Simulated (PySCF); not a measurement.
**Electron correlation in Os⁺ (osmium, charge +1)**

[Xe] 4f14 5d5 6s1 6p1, high-spin 8P determinant (an excited configuration). Calculation: PySCF 2.14, in def2-QZVPPD with the def2 core potential (60 electrons); a scalar-relativistic core potential. Frozen: 5s2 5p6; 7 electrons correlated.

| level | correlation energy (mhartree) |
| --- | --- |
| CCSD | -92.92 |
| (T) | -1.70 |
| CCSD(T) | -94.62 |

Diagnostics: T1 = 0.0052, D1 = 0.0184, largest double amplitude 0.026.

Spin-orbit coupling, absent here, splits the open shell strongly.

Cost of the coupled-cluster step: roughly 23 core-seconds, for 7 correlated electrons.
